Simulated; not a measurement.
RhCl tetraphenylporphyrin (C₄₄H₂₈ClN₄Rh) was relaxed with PBE-D4 (def2-SVP) in these states: neutral singlet, neutral triplet. The geometries follow in no particular order.

In the def2 sets Rh takes a core potential; there is no spin–orbit coupling. Single mean-field runs in def2-SVP are fitted with def2-universal-jkfit.

A:

```xyz
78

C     7.200   -0.085    2.937
C     6.955    0.553    1.711
C     5.659    0.573    1.175
C     4.593   -0.045    1.859
C     4.847   -0.684    3.089
C     6.144   -0.703    3.625
C     3.213   -0.023    1.284
C     2.378    1.052    1.628
C     2.769    2.134    2.505
C     1.692    2.975    2.605
C     0.639    2.409    1.789
N     1.083    1.247    1.186
C    -0.635    2.979    1.641
C    -0.918    4.253    2.372
C    -0.651    5.496    1.763
C    -0.913    6.693    2.446
C    -1.445    6.661    3.745
C    -1.713    5.427    4.358
C    -1.451    4.229    3.676
C    -1.658    2.439    0.847
C    -2.967    3.035    0.694
C    -3.682    2.218   -0.140
C    -2.813    1.119   -0.500
N    -1.576    1.281    0.096
C    -3.189    0.060   -1.340
C    -4.576    0.074   -1.901
C    -5.635   -0.548   -1.210
C    -6.934   -0.533   -1.741
C    -7.188    0.102   -2.966
C    -6.138    0.723   -3.660
C    -4.839    0.709   -3.131
C    -2.349   -1.006   -1.697
C    -2.742   -2.092   -2.569
C    -1.664   -2.932   -2.670
C    -0.610   -2.362   -1.860
N    -1.039   -1.178   -1.290
C     0.658   -2.942   -1.698
C     0.934   -4.226   -2.414
C     0.669   -5.463   -1.793
C     0.929   -6.665   -2.468
C     1.456   -6.645   -3.769
C     1.722   -5.416   -4.394
C     1.463   -4.213   -3.720
C     1.687   -2.392   -0.918
C     2.995   -2.992   -0.761
C     3.710   -2.174    0.074
C     2.842   -1.073    0.430
N     1.620   -1.213   -0.200
H     8.217   -0.101    3.358
H     7.779    1.040    1.168
H     5.462    1.072    0.214
H     4.015   -1.167    3.624
H     6.330   -1.205    4.587
H     3.752    2.227    2.977
H     1.603    3.904    3.177
H    -0.235    5.517    0.744
H    -0.701    7.658    1.960
H    -1.650    7.600    4.281
H    -2.129    5.396    5.377
H    -1.659    3.258    4.151
H    -3.285    3.968    1.172
H    -4.712    2.337   -0.494
H    -5.429   -1.045   -0.249
H    -7.753   -1.022   -1.192
H    -8.208    0.113   -3.382
H    -6.331    1.224   -4.622
H    -4.012    1.195   -3.672
H    -3.725   -2.185   -3.041
H    -1.576   -3.861   -3.242
H     0.256   -5.473   -0.773
H     0.719   -7.626   -1.973
H     1.660   -7.588   -4.298
H     2.135   -5.393   -5.414
H     1.670   -3.247   -4.206
H     3.312   -3.924   -1.240
H     4.740   -2.293    0.426
Rh   -0.012   -0.019    0.029
Cl   -0.766   -1.198    1.831
```

B:

Cartesian coordinates in Å:
```
C 6.056 0.419 4.876
C 6.284 0.285 3.497
C 5.202 0.202 2.608
C 3.875 0.250 3.087
C 3.656 0.383 4.475
C 4.739 0.469 5.362
C 2.720 0.160 2.147
C 2.531 1.212 1.229
C 3.340 2.401 1.195
C 2.824 3.214 0.212
C 1.698 2.525 -0.359
N 1.529 1.302 0.274
C 0.875 3.066 -1.366
C 1.242 4.398 -1.929
C 2.431 4.567 -2.672
C 2.770 5.821 -3.201
C 1.927 6.925 -2.993
C 0.743 6.769 -2.253
C 0.402 5.515 -1.726
C -0.270 2.429 -1.874
C -1.053 2.935 -2.985
C -2.043 2.022 -3.220
C -1.870 0.955 -2.254
N -0.782 1.222 -1.450
C -2.669 -0.200 -2.207
C -3.835 -0.281 -3.134
C -4.923 0.607 -2.992
C -6.021 0.534 -3.861
C -6.048 -0.426 -4.886
C -4.970 -1.314 -5.037
C -3.872 -1.243 -4.167
C -2.437 -1.285 -1.340
C -3.302 -2.430 -1.240
C -2.786 -3.244 -0.258
C -1.603 -2.600 0.248
N -1.402 -1.401 -0.423
C -0.823 -3.108 1.304
C -1.200 -4.432 1.879
C -1.656 -4.528 3.212
C -2.012 -5.771 3.755
C -1.914 -6.936 2.978
C -1.460 -6.851 1.651
C -1.106 -5.609 1.105
C 0.289 -2.445 1.852
C 1.157 -3.016 2.863
C 2.146 -2.102 3.099
C 1.888 -0.969 2.232
N 0.757 -1.202 1.479
H 6.906 0.486 5.573
H 7.314 0.239 3.109
H 5.379 0.088 1.528
H 2.623 0.431 4.852
H 4.552 0.580 6.442
H 4.181 2.605 1.866
H 3.161 4.213 -0.081
H 3.084 3.698 -2.843
H 3.696 5.934 -3.785
H 2.195 7.910 -3.407
H 0.082 7.631 -2.080
H -0.520 5.391 -1.138
H -0.841 3.861 -3.530
H -2.813 2.043 -3.997
H -4.904 1.352 -2.181
H -6.866 1.229 -3.732
H -6.910 -0.483 -5.568
H -4.980 -2.065 -5.842
H -3.022 -1.931 -4.289
H -4.214 -2.578 -1.827
H -3.192 -4.189 0.116
H -1.741 -3.612 3.816
H -2.373 -5.828 4.794
H -2.193 -7.911 3.405
H -1.374 -7.761 1.037
H -0.741 -5.542 0.069
H 1.031 -4.008 3.307
H 3.001 -2.189 3.777
Rh -0.071 0.055 0.083
Cl -1.478 1.157 1.733
```

**Question.** Judge from the bond lengths which geometry belongs to which state (an estimate).

**Answer.** A is the neutral singlet (Rh77–Cl78 2.281 Å, N48–Rh77 2.035 Å, N24–Rh77 2.035 Å); B is the neutral triplet (Rh77–Cl78 2.433 Å, N48–Rh77 2.053 Å, N24–Rh77 2.053 Å).

Run times: of two timed runs behind this (PBE-D4/def2-SVP relaxation; inputs of 78 atoms), the shorter took 98 s of wall time and the longer 4 min, on one NVIDIA H100 GPU, with 4 threads of AMD EPYC 7R13. Launch command: `dft run in.yaml --threads 4 --pin off --events-out ev --progress --plain --max-ram 66560MiB --backend cuda --devices 0, --max-vram 37GiB`. The hosts and some GPUs were shared, so the times are rough. The program was a development build.
